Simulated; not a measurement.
`C=C[CH2][InH][Cl]` + H₂ → `C=C[CH2][InH2]` + HCl at 400 K and 1 bar (hydrogenolysis of the In–Cl bond).

Gas-phase electronic energies from the program, PBE0-D4/def2-TZVP geometries. CCSD(T)/CBS adds triple-zeta CCSD(T) − MP2 to the extrapolated MP2 energy (def2 sets, frozen cores). This one scheme is used for every species. Elements past krypton have def2 core potentials. For In outer-core shells are correlated without core-valence functions, which leaves a few kJ/mol of doubt a bond. One conformer a species, not always the lowest.

```csv
species,CCSD(T)/CBS energy (Eh),H − E (kJ/mol),S (J/(mol·K))
`C=C[CH2][InH][Cl]`,-767.37996,236.9,421.5
H₂,-1.17544,38.0,139.0
`C=C[CH2][InH2]`,-308.13010,244.6,368.7
HCl,-460.38127,29.6,195.4
```

H − E and S are ideal-gas, rigid-rotor, harmonic terms from PBE0-D4/def2-TZVP, for one conformer and one mirror image of each species. The MP2-based limit puts H₂ 0.8 mEh under its directly extrapolated value; such offsets cancel only in part. 1 Eh = 2625.50 kJ/mol, R = 8.31446 J/(mol·K).

Problem. By hand: ΔE, ΔH, ΔS and ΔG.

Solution. ΔE = (-308.13010) + (-460.38127) − (-767.37996) − (-1.17544) = 0.04403 Eh = 115.6 kJ/mol. Δ(H − E) = 244.6 + 29.6 − 236.9 − 38.0 = -0.7, so ΔH = 114.9 kJ/mol. ΔS = 368.7 + 195.4 − 421.5 − 139.0 = 3.6 J/(mol·K). ΔG = 114.9 − 400 × (3.6)/1000 = 113.5 kJ/mol.

Problem. By hand: the equilibrium constant, and the temperature at which ΔG would vanish if ΔH and ΔS stayed fixed.

Solution. log₁₀ K = −ΔG/(RT ln 10) = -14.8. ΔG = 0 at ΔH/ΔS = 31917 K, far beyond where these terms or the molecules hold.

The number of gas molecules stays the same, so ΔS is small and ΔH decides. A doubt of 5 kJ/mol in ΔE shifts log₁₀ K by 0.7 here. Other conformers and mirror images would add mixing entropy, several J/(mol·K) or more a flexible species. Modes under 60 cm⁻¹, often nearly free rotors, make the harmonic entropy too high. These are equilibria of isolated gas molecules and say nothing of rates. Largest T1 diagnostic: 0.013 (customary marks: 0.02 for closed shells, 0.045 for open ones).

Wall-clock times of runs on species here (2 to 11 atoms): PBE0-D4/def2-TZVP relaxation (4 runs), 0.15 s to 2.8 min each; PBE0-D4/def2-TZVP vibrational analysis (4 runs), 0.15 s to 4 min each. They ran on 2 to 4 threads of Arm Neoverse V1 (where recorded). Some hosts were shared, and the program was a development build.
